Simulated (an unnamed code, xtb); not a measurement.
PBE against CCSD(T) for SiCl2, multiplicity 1. Each level is taken at its own relaxed geometries (xtb for GFN-FF, GFN1-xTB, GFN2-xTB; the unnamed code for the rest; where no basis is named, def2-TZVP; correlated levels with the program's default frozen cores; DFT functionals carry a dispersion term only where D3 is named; B3LYP without a tag has the VWN-RPA local term).

The structure compared is the lowest at CCSD(T) among those that both levels reach and that pass the checks made (modes over 15 cm⁻¹, clear bonding, no singlet with degenerate open orbitals and, where defined, T1 under 0.022 for singlets or 0.03 for open shells and <S²> within 0.1 of the pure value). Its geometry at CCSD(T):

```xyz
3

Si     0.0000     0.0000    -0.8742
Cl     1.6149     0.0000     0.4372
Cl    -1.6149     0.0000     0.4372
```
Charge 0, spin multiplicity 1.

```json
[
 {"quantity": "mean Cl–Si bond (Å)", "GFN-FF": "2.058", "GFN1-xTB": "2.060", "GFN2-xTB": "2.052", "B3LYP/6-31G*": "2.109", "PBE": "(withheld)", "r2SCAN0": "2.071", "CCSD(T)": "2.080"},
 {"quantity": "highest mode (cm⁻¹)", "GFN-FF": "-", "GFN1-xTB": "511", "GFN2-xTB": "446", "B3LYP/6-31G*": "498", "PBE": "(withheld)", "r2SCAN0": "526", "CCSD(T)": "522"},
 {"quantity": "harmonic zero-point energy (kcal/mol)", "GFN-FF": "-", "GFN1-xTB": "1.71", "GFN2-xTB": "1.50", "B3LYP/6-31G*": "1.69", "PBE": "(withheld)", "r2SCAN0": "1.79", "CCSD(T)": "1.78"}
]
```

Q: Estimate the withheld PBE values from the levels shown.

A: 
- mean Cl–Si bond (Å), PBE: 2.099
- highest mode (cm⁻¹), PBE: 495
- harmonic zero-point energy (kcal/mol), PBE: 1.68

PBE − CCSD(T): mean Cl–Si bond (Å) +0.019; highest mode (cm⁻¹) -26; harmonic zero-point energy (kcal/mol) -0.10.

A dash: that level gave no like point that passes the checks, or, for GFN-FF, its modes and saddle points are not compared.

The ab initio and DFT runs are restricted. CCSD(T) started from a stationary point reached with frozen-core MP2/def2-TZVP. Only some starts were tried; other isomers or loose complexes may lie lower. Modes are matched by rank, not by symmetry. 

CCSD(T) is a level with limits of its own, so these are differences from it and not errors. Differences are taken before rounding.
CCSD(T): The log notes that the restricted HF determinant, a minimum among restricted ones, is lowered by spin polarisation, as is common in HF with low-lying triplets, stretched bonds or diradicals.
GFN-FF builds its bonding topology from the geometry at which each relaxation starts.
Bonds are judged by distance (1.2 times the sum of covalent radii, 1.32 for bridging hydrogen, 1.5 where pieces are held stiffly; atoms across a flat four-ring of two O, N, S or halogen bridges, and doubly bridged s-block atoms, are not joined).
